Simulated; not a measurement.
`C#C[Se][SiH3]` + `[CH3][InH2]` → `[SiH3][InH2]` + `C#C[Se]C`  (redistribution)

Calculated with an electronic-structure code (gas phase, PBE0-D4/def2-TZVP geometries, no zero-point term in ΔE). CCSD(T)/CBS is the MP2 limit (def2-TZVPP, def2-QZVPP) plus CCSD(T) − MP2 in def2-TZVPP, frozen cores. DFT in def2-TZVPP. def2 core potentials past Kr. For In, Se outer-core shells are correlated without core-valence functions, which leaves a few kJ/mol of doubt a bond. Scalar relativity is left out up to krypton.

```tsv
level	ΔE (kJ/mol)	difference from CCSD(T)/CBS
LDA (SPW92)	39.9	-11.9
PBE-D4	39.6	-12.2
ωB97M-V	49.4	-2.4
r2SCAN	45.3	-6.5
BHLYP	46.1	-5.7
HF/def2-SVP	41.9	-9.9
MP2/def2-SVP	51.1	-0.7
HF/def2-TZVPP	47.7	-4.1
SCS-MP2/def2-QZVPP	55.0	3.2
HF/CBS(def2)	48.2	-3.6
CCSD(T)/CBS	51.8	0
```

Largest T1 diagnostic among the species: 0.014.

At CCSD(T), def2-SVP lies −10.2 kJ/mol from the extrapolated value and def2-TZVPP −3.8 kJ/mol. From PBE to PBE0 (25 % exact exchange), in def2-TZVPP and without D4, ΔE moves by +3.4 kJ/mol. Leaving LDA and LC-ωPBE aside and taking each functional with its dispersion term where it has one, the values spread over 9.8 kJ/mol, from PBE-D4 to ωB97M-V.

CCSD(T)/CBS has its own doubt, a few kJ/mol and more with outer-core shells, so smaller differences from it don't rank the levels.

Wall times of runs on species here (7 to 8 atoms): PBE-D4/def2-TZVPP single point (4 runs), 1.3 to 2.9 s each; PBE0-D4/def2-TZVP vibrational analysis (4 runs), 37 s to 2.3 min each. They ran on 2 threads of Arm Neoverse V1 or Arm Neoverse V2 (where recorded). Some hosts were shared with other jobs. The program was a development build.
